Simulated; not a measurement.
Reactions of C3H6O3, SMILES `COC(O)C=O`.

Calculated with an electronic-structure code (gas phase, PBE0-D4/def2-TZVP geometries, no zero-point term in ΔE). CCSD(T)/CBS adds triple-zeta CCSD(T) − MP2 to the extrapolated MP2 energy (def2 sets, frozen cores). This one scheme is used for every species, atoms too. No spin–orbit coupling; open shells (•) take unrestricted orbitals. Spin–orbit coupling would lower the free atoms: a little for C, O. For Se outer-core shells are correlated without core-valence functions, so the limit isn't a true one: a few kJ/mol of doubt a bond, and 10 to 20 or more in all where bonds break to atoms. Scalar relativity is left out up to krypton. Each species was taken in one conformer, which may not be the lowest.

```json
{"reaction": "`COC(O)C=O` + `N#CO` → `N#COC=O` + `COCO`", "CCSD(T)/CBS(def2) (kJ/mol)": "0"}
{"reaction": "`COC(O)C=O` + H₂Se → `COC(O)[SeH]` + `C=O`", "CCSD(T)/CBS(def2) (kJ/mol)": "?"}
{"reaction": "`COC(O)C=O` + H₂ → `COCC=O` + H₂O", "CCSD(T)/CBS(def2) (kJ/mol)": "?"}
{"reaction": "`COC(O)C=O` → 3 C• + 6 H• + 3 O•", "CCSD(T)/CBS(def2) (kJ/mol)": "4876"}
{"reaction": "`COC(O)C=O` → `C1OCOCO1`", "CCSD(T)/CBS(def2) (kJ/mol)": "?"}
{"reaction": "`COC(O)C=O` + `BS` → `BSC(O)OC` + `C=O`", "CCSD(T)/CBS(def2) (kJ/mol)": "39"}
{"reaction": "`COC(O)C=O` + H₂S → `O=CC(O)S` + CH₃OH", "CCSD(T)/CBS(def2) (kJ/mol)": "1"}
{"reaction": "`COC(O)C=O` + `C#CO` → `C#COC=O` + `COCO`", "CCSD(T)/CBS(def2) (kJ/mol)": "-11"}
{"reaction": "`COC(O)C=O` + H₂ → `O=CCO` + CH₃OH", "CCSD(T)/CBS(def2) (kJ/mol)": "-57"}
```

Question: Fill in the missing values. (An estimate is asked.)

Answer: the program gave: `COC(O)C=O` + H₂Se → `COC(O)[SeH]` + `C=O`: +51.3 kJ/mol; `COC(O)C=O` + H₂ → `COCC=O` + H₂O: -61.2 kJ/mol; `COC(O)C=O` → `C1OCOCO1`: +25.5 kJ/mol.

Largest T1 diagnostic: 0.017, for `N#COC=O`.

Wall-clock times of runs on species here (2 to 13 atoms): PBE0-D4/def2-TZVP vibrational analysis (14 runs), 0.15 s to 3 min each on 2 to 4 threads; PBE0-D4/def2-TZVP relaxation (19 runs), 0.15 to 49 s each on 2 to 4 threads, plus one NVIDIA H100 GPU for 2 of the runs. They ran on various AMD EPYC, Arm Neoverse and Intel Xeon processors (where recorded). Some hosts and some GPUs were shared, and the program was a development build.
